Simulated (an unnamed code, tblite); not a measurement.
Removing and adding an electron: RhCl diphenylporphyrin (C32H20ClN4Rh). The state is a singlet with charge 0. Geometry: PBE-D4/def2-SVP. The unnamed code, gas phase; energy differences of separate SCF runs; the oxidised species was run as a doublet alone; the reduced species was run as a doublet alone.

```xyz
58

C     5.5004    4.0093   -3.7953
C     5.8744    2.9472   -2.9571
C     4.8953    2.2164   -2.2672
C     3.5310    2.5403   -2.4085
C     3.1629    3.6078   -3.2515
C     4.1432    4.3378   -3.9409
C     2.4872    1.7607   -1.6732
C     1.9389    0.6342   -2.3073
C     2.3124    0.1769   -3.6302
C     1.5467   -0.9276   -3.9002
C     0.7068   -1.1493   -2.7452
N     0.9734   -0.2008   -1.7777
C    -0.2282   -2.1779   -2.6322
C    -1.0443   -2.4335   -1.5305
C    -1.9912   -3.5219   -1.4465
C    -2.6004   -3.4269   -0.2222
C    -2.0269   -2.2758    0.4446
N    -1.0658   -1.6970   -0.3626
C    -2.4035   -1.8291    1.7214
C    -3.4645   -2.5945    2.4470
C    -4.8227   -2.2513    2.2954
C    -5.8165   -2.9705    2.9767
C    -5.4641   -4.0392    3.8162
C    -4.1129   -4.3866    3.9721
C    -3.1182   -3.6686    3.2913
C    -1.8492   -0.7076    2.3591
C    -2.2388   -0.2369    3.6726
C    -1.4928    0.8837    3.9312
C    -0.6454    1.0992    2.7806
N    -0.8616    0.1095    1.8422
C     0.2598    2.1523    2.6505
C     1.1044    2.3846    1.5652
C     2.0419    3.4806    1.4757
C     2.6709    3.3692    0.2628
C     2.1154    2.2034   -0.3935
N     1.1769    1.6063    0.4268
H     6.2687    4.5824   -4.3365
H     6.9369    2.6846   -2.8389
H     5.1834    1.3828   -1.6087
H     2.0976    3.8610   -3.3619
H     3.8437    5.1695   -4.5967
H     3.0699    0.6536   -4.2610
H     1.5430   -1.5517   -4.8016
H    -0.3284   -2.8551   -3.4924
H    -2.1576   -4.2644   -2.2359
H    -3.3733   -4.0726    0.2078
H    -5.0935   -1.4128    1.6360
H    -6.8742   -2.6933    2.8504
H    -6.2442   -4.6028    4.3504
H    -3.8301   -5.2236    4.6289
H    -2.0574   -3.9370    3.4103
H    -2.9918   -0.7172    4.3062
H    -1.5035    1.5194    4.8244
H     0.3163    2.8650    3.4855
H     2.1930    4.2360    2.2559
H     3.4468    4.0124   -0.1656
Rh   -0.0137    0.0112   -0.0078
Cl   -1.6265    1.3286   -0.9380
```

In the def2 sets Rh takes a core potential; there is no spin–orbit coupling. The xTB rows come from tblite. Single mean-field runs in def2-TZVP are fitted with def2-universal-jkfit. HOMO above LUMO, or a gap near zero within one spin, warns that the state may not be the lowest or that an electron is smeared out.

```tsv
level	−HOMO (eV)	vertical IE (eV)	−LUMO (eV)	vertical EA (eV)	HOMO–LUMO gap (eV)	IE − EA (eV)	remarks
GFN1-xTB	10.90	12.53	9.57	7.68	1.33	4.85	–
GFN2-xTB	9.85	11.64	8.49	6.63	1.36	5.01	–
PBE-D4/def2-TZVP	5.07	–	3.73	1.89	1.34	–	HOMO above zero (-1 doublet), gap within one spin near zero (-1 doublet), restricted SCF unstable in HF (singlet)
```

(1) Estimate the rows for r2SCAN-D4/def2-TZVP, PBE0-D4/def2-TZVP.

## Answers

(1) 
| level | −HOMO (eV) | vertical IE (eV) | −LUMO (eV) | vertical EA (eV) | HOMO–LUMO gap (eV) | IE − EA (eV) | remarks |
| --- | --- | --- | --- | --- | --- | --- | --- |
| r2SCAN-D4/def2-TZVP | 5.31 | 6.86 | 3.67 | 1.94 | 1.63 | 4.92 | restricted SCF unstable in HF (singlet) |
| PBE0-D4/def2-TZVP | 5.82 | 6.89 | 2.81 | 1.93 | 3.00 | 4.96 | restricted SCF unstable in HF (singlet) |

Run but left out: PBE-D4/def2-TZVP (charge +1 doublet: an occupied level 0.00 eV above an empty one).   A HOMO above zero means that the electron is unbound at that level or that self-interaction error raises the level; the energy of removing that electron tells which. Raw xTB energy differences between charge states are shifted by several eV; the methods need an empirical correction for them. Sets without diffuse functions give affinities that are too small.

Wall-clock times with 58 atoms in the input: PBE-D4/def2-TZVP single point in the unnamed code (2 runs), 9 to 37 s each on one NVIDIA H100 GPU, with 4 threads; PBE0-D4/def2-TZVP single point in the unnamed code (3 runs), 7.5 to 90 s each on one NVIDIA H100 GPU, with 4 threads; r2SCAN-D4/def2-TZVP single point in the unnamed code (3 runs), 8.5 to 57 s each on one NVIDIA H100 GPU, with 4 threads. They ran on 4 threads of AMD EPYC 7R13, plus one NVIDIA H100 GPU. Each time covers all that its run computed. The hosts and some GPUs were shared with other jobs. The unnamed code was a development build.
